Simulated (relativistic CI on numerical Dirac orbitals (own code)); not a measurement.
**Po³²⁺: computed level list**

Calculated at this level of theory: Dirac-Coulomb-Breit CI, orbitals from a KLI potential per configuration, model QED (radiative potential, 1s self-energy scaled to tabulated hydrogen-like ionisation energies), unscaled Slater integrals (own radial code, finite nucleus).

Configuration list (outside the closed core [Ar] 3d10 4p6 4d10): 4s2 4f6, 4s2 4f5 5s, 4s2 4f5 5p, 4s 4f7, 4s2 4f5 6s. Levels of other configurations are missing.

The lowest level is 4s2 4f6 5D_0, with 45 % of that term; Hund's rules for 4s2 4f6 give 7F with J = 0, of which the calculation keeps J, while another term leads.

```csv
No.,Configuration,Term,J,E (eV),%,Landé g,jj configuration (%)
1,4s2 4f6,5D,0,0.0000,45,,4f5/2^6 (85)
2,4s2 4f6,7F,1,3.8217,47,1.494,4f5/2^5 4f7/2 (84)
3,4s2 4f6,7F,2,6.6618,65,1.452,4f5/2^4 4f7/2^2 (55)
4,4s2 4f6,7F,3,8.6475,70,1.424,4f5/2^4 4f7/2^2 (45)
5,4s2 4f6,7F,4,10.0916,66,1.404,4f5/2^4 4f7/2^2 (42)
6,4s2 4f6,5G,6,10.2566,26,1.216,4f5/2^5 4f7/2 (68)
7,4s2 4f6,7F,0,10.6905,60,,4f5/2^4 4f7/2^2 (68)
8,4s2 4f6,7F,5,10.9631,56,1.375,4f5/2^4 4f7/2^2 (42)
9,4s2 4f6,5L,6,13.7362,28,1.051,4f5/2^4 4f7/2^2 (58)
10,4s2 4f6,7F,1,14.2975,39,1.381,4f5/2^4 4f7/2^2 (48)
11,4s2 4f6,3F,2,15.2481,33,0.842,4f5/2^5 4f7/2 (49)
12,4s2 4f6,3G,3,16.1104,25,0.908,4f5/2^5 4f7/2 (52)
13,4s2 4f6,5L,7,16.7916,46,1.006,4f5/2^4 4f7/2^2 (91)
14,4s2 4f6,3I,5,16.9729,20,1.023,4f5/2^4 4f7/2^2 (45)
15,4s2 4f6,5I,4,17.1135,19,0.972,4f5/2^5 4f7/2 (46)
16,4s2 4f6,5D,2,17.2112,52,1.310,4f5/2^4 4f7/2^2 (61)
17,4s2 4f6,5L,6,18.6563,27,1.088,4f5/2^3 4f7/2^3 (43)
18,4s2 4f6,3M,10,18.6996,34,1.081,4f5/2^4 4f7/2^2 (87)
19,4s2 4f6,5L,8,18.7491,48,1.045,4f5/2^4 4f7/2^2 (71)
20,4s2 4f6,5D,3,19.0195,29,1.164,4f5/2^4 4f7/2^2 (63)
21,4s2 4f6,5G,4,19.3930,26,1.096,4f5/2^4 4f7/2^2 (57)
22,4s2 4f6,5G,5,19.4659,15,1.072,4f5/2^4 4f7/2^2 (56)
23,4s2 4f6,5L,9,19.9446,52,1.087,4f5/2^4 4f7/2^2 (59)
24,4s2 4f6,5G,2,20.0964,35,1.080,4f5/2^4 4f7/2^2 (63)
25,4s2 4f6,5D,3,21.0617,26,1.167,4f5/2^4 4f7/2^2 (48)
26,4s2 4f6,5H,7,21.0700,30,1.115,4f5/2^3 4f7/2^3 (57)
27,4s2 4f6,5D,0,21.1236,63,,4f5/2^3 4f7/2^3 (52)
28,4s2 4f6,5H,4,21.1323,26,0.971,4f5/2^4 4f7/2^2 (80)
29,4s2 4f6,5K,6,21.4574,25,1.069,4f5/2^4 4f7/2^2 (69)
30,4s2 4f6,5I,5,21.5281,30,1.057,4f5/2^4 4f7/2^2 (76)
31,4s2 4f6,5G,3,22.0327,27,0.966,4f5/2^3 4f7/2^3 (60)
32,4s2 4f6,5G,4,22.0998,26,1.025,4f5/2^4 4f7/2^2 (56)
33,4s2 4f6,5K,5,22.3198,34,1.002,4f5/2^4 4f7/2^2 (47)
34,4s2 4f6,5K,8,22.6128,23,1.044,4f5/2^4 4f7/2^2 (69)
35,4s2 4f6,5F,1,22.6676,50,0.515,4f5/2^3 4f7/2^3 (55)
36,4s2 4f6,5I,6,22.7153,27,1.063,4f5/2^4 4f7/2^2 (78)
37,4s2 4f6,5K,7,23.4267,29,1.076,4f5/2^4 4f7/2^2 (59)
38,4s2 4f6,5I,8,23.6079,45,1.148,4f5/2^3 4f7/2^3 (54)
39,4s2 4f6,3I,6,23.6816,20,1.069,4f5/2^4 4f7/2^2 (57)
40,4s2 4f6,3F,4,23.7041,31,1.155,4f5/2^3 4f7/2^3 (46)
41,4s2 4f6,5G,2,23.7632,53,0.689,4f5/2^4 4f7/2^2 (45)
42,4s2 4f6,3O,10,23.8827,44,1.035,4f5/2^3 4f7/2^3 (84)
43,4s2 4f6,5P,2,24.2113,22,1.150,4f5/2^4 4f7/2^2 (56)
44,4s2 4f6,5H,3,24.5819,29,0.955,4f5/2^3 4f7/2^3 (55)
45,4s2 4f6,3H,5,24.7812,33,1.063,4f5/2^3 4f7/2^3 (65)
46,4s2 4f6,5P,3,25.1603,20,1.200,4f5/2^4 4f7/2^2 (50)
47,4s2 4f6,3N,9,25.5143,38,1.009,4f5/2^3 4f7/2^3 (56)
48,4s2 4f6,5H,6,25.5538,31,1.088,4f5/2^3 4f7/2^3 (59)
49,4s2 4f6,5H,4,25.6020,26,1.074,4f5/2^3 4f7/2^3 (55)
50,4s2 4f6,5F,5,25.8288,28,1.136,4f5/2^3 4f7/2^3 (59)
51,4s2 4f6,5G,6,25.8494,32,1.090,4f5/2^3 4f7/2^3 (59)
52,4s2 4f6,3M,8,25.9129,42,1.009,4f5/2^3 4f7/2^3 (76)
53,4s2 4f6,3P,1,25.9236,46,1.330,4f5/2^3 4f7/2^3 (64)
54,4s2 4f6,3O,11,26.1610,69,1.029,4f5/2^3 4f7/2^3 (99)
55,4s2 4f6,5K,7,26.4604,25,1.092,4f5/2^3 4f7/2^3 (68)
56,4s2 4f6,3O,12,26.6775,62,1.047,4f5/2^3 4f7/2^3 (96)
57,4s2 4f6,5G,5,26.9145,29,1.068,4f5/2^3 4f7/2^3 (73)
58,4s2 4f6,5D,4,26.9829,42,1.283,4f5/2^4 4f7/2^2 (47)
59,4s2 4f6,5P,1,27.2281,38,1.530,4f5/2^3 4f7/2^3 (88)
60,4s2 4f6,5H,7,27.2820,23,1.114,4f5/2^3 4f7/2^3 (63)
61,4s2 4f6,5K,9,27.3414,47,1.106,4f5/2^3 4f7/2^3 (91)
62,4s2 4f6,5H,3,27.7557,23,0.944,4f5/2^3 4f7/2^3 (56)
63,4s2 4f6,3H,4,27.9590,38,1.029,4f5/2^3 4f7/2^3 (52)
64,4s2 4f6,3K,6,28.4086,38,0.988,4f5/2^3 4f7/2^3 (64)
65,4s2 4f6,3K,7,28.4118,39,1.068,4f5/2^3 4f7/2^3 (70)
66,4s2 4f6,3H,4,28.5394,22,1.021,4f5/2^3 4f7/2^3 (44)
67,4s2 4f6,3M,8,28.6632,53,0.993,4f5/2^3 4f7/2^3 (85)
68,4s2 4f6,3N,10,28.7950,52,1.022,4f5/2^3 4f7/2^3 (94)
69,4s2 4f6,3I,5,28.8715,26,0.999,4f5/2^3 4f7/2^3 (61)
70,4s2 4f6,5D,2,28.9292,23,1.085,4f5/2^3 4f7/2^3 (56)
```

Energies count from the lowest computed level. Filled j subshells are mostly left out of the jj labels.

The mean weight of the leading LS term, summed over parents, in these 70 levels is 37 %, and that of the leading jj configuration (from the same eigenvectors) 63 %, so the LS labels are nominal.

At this charge energies of transitions that change n are usually good to better than 1 %, and those within a shell (Δn = 0) to a few per cent. Terms inside the open d or f shell come out too wide with unscaled integrals, by 10 to 20 % near the neutral atom and by less at high charge.

LS names give the leading component of a level, which can be under half, so a name can repeat, a term be missing and a line seem to break the LS rules.

Time and hardware: the run behind this took 1.6 s (wall time) on one thread (processor not recorded).
